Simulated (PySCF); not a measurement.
Molecule: `[SiH3]SC1CC1`, C$_{3}$H$_{8}$SSi.

Bonds (- single, = double, # triple, : aromatic): Si1-S2, S2-C3, C3-C4, C4-C5, C5-C3. Si1 carries H6, H7, H8; C3 carries H9; C4 carries H10, H11; C5 carries H12, H13. H10, H13 are cis to S2 on the ring; H11, H12 are trans to S2 on the ring.

Frames of a GFN2-xTB Langevin trajectory at 300 K; GIAO PBE0/pcSseg-1 shieldings in PySCF 2.14.0 with density-fitted response routines, gas phase, non-relativistic; equivalent atoms averaged within each frame.

Shifts are taken against calculated references (same method and geometry level): 29Si (349.16 ppm) and 13C (186.93 ppm) and 1H (31.72 ppm) vs TMS; 33S (503.73 ppm) against CS2. The references are static minima.

Task: How do the shifts (ppm) fluctuate along the trajectory?

Result: 
```csv
time (fs),Si1,S2,C3,C4/C5,H6/H7/H8,H9,H10/H13,H11/H12
optimised geometry,-57.6,-136,16.4,11.0,4.54,1.73,0.53,0.85
250,-62.9,-144,21.7,6.8,4.38,1.34,0.36,-0.30
425,-53.7,-120,12.6,13.6,4.62,2.60,0.15,1.53
625,-51.5,-170,14.1,16.3,4.50,4.06,1.55,1.12
800,-63.5,-114,21.0,8.8,4.44,2.54,0.49,0.83
1000,-60.3,-119,16.8,10.2,4.90,1.32,1.17,0.51
mean of frames,-58.4,-134,17.2,11.2,4.57,2.37,0.75,0.74
standard deviation,5.4,23,4.0,3.8,0.21,1.13,0.59,0.69
```

5 frames give an uncertainty of the mean of about the standard deviation over 2.2 at best, since frames this close in time may not be independent; classical motion lacks zero-point vibration, and the reference would need the same averaging.

Cost: 6 timed runs behind this (PBE0/pcSseg-1 NMR shielding; inputs of 13 atoms) took 10 to 16 s of wall time each (median 10 s), on one thread of Arm Neoverse V1 (where recorded). Some hosts were shared, so the times are rough.
